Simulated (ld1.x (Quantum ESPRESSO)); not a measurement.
## PBE TM dataset for Es (Z = 99), scalar-relativistic all-electron reference.

```
Element                 : Es
Generator               : ld1.x (Quantum ESPRESSO) 7.5
Type                    : norm-conserving Troullier–Martins (Kleinman–Bylander form)
Functional              : PBE
Relativity              : scalar-relativistic
Frozen core             : [Xe] 4f14 5d10
Valence charge          : 21
Reference configuration : 5f11 6s2 6p6 6d0 7s1 7p0 (charge +1)
Partial waves           : 6s (bound): rc 1.70 bohr; 6p (bound): rc 2.80 bohr; 5f (bound): rc 1.25 bohr; 6d (bound, empty): rc 4.52 bohr
Local potential         : the d channel
Core correction         : Bessel-smoothed model core inside 0.80 bohr
```

Occupied shells without a wave of their own: 7s. They enter only through the test configuration that unscreens the potential, and ld1.x also counts them in the model core charge.

Poles of the logarithmic derivatives, all-electron (AE) and pseudo (PS). s: poles at -0.5, 1.8 (AE) and -0.6, 1.5, 4.1 (PS) Ry. p: poles at -2.3, 0.2, 2.7 (AE) and -2.3, 0.1, 2.4 (PS) Ry. d: poles at -0.4, 1.3, 4.2 (AE) and -0.4, 1.5, 4.2 (PS) Ry. f: poles at 0.9, 3.1 (AE) and 0.9, 3.2 (PS) Ry. Test radius 4.88 bohr.

* Cutoffs needed: 160 Ry and 230 Ry (the cutoffs (Ry, on a coarse ladder) from which the occupation-weighted sum of valence levels, in a spherical-Bessel basis at the reference potential, stays within 10 and 1 mRy of its value at 400 Ry)
* Ghost test: no extra level below or beside the all-electron valence levels (s, p, f, d tested) (spherical-Bessel basis up to 400 Ry, 20 bohr box)
* Configuration tests: 1 of 7 tests not solved or not reliable; not counted: 5f11 6s2 6p6 6d0 7s2 7p0 (solver errors, printed error -3876 eV)

The potential misses its own reference levels by up to 1.1 eV, so it is not fit for use. ld1.x takes every shell without a wave as core, so the model core holds the 7s electrons as well and exchange and correlation see them twice. This cancels in the reference configuration, but the file is broken for other ones, and its errors say nothing about a proper core correction.

Time and hardware: the run behind this took 2.5 s (wall time) on one thread (processor not recorded).
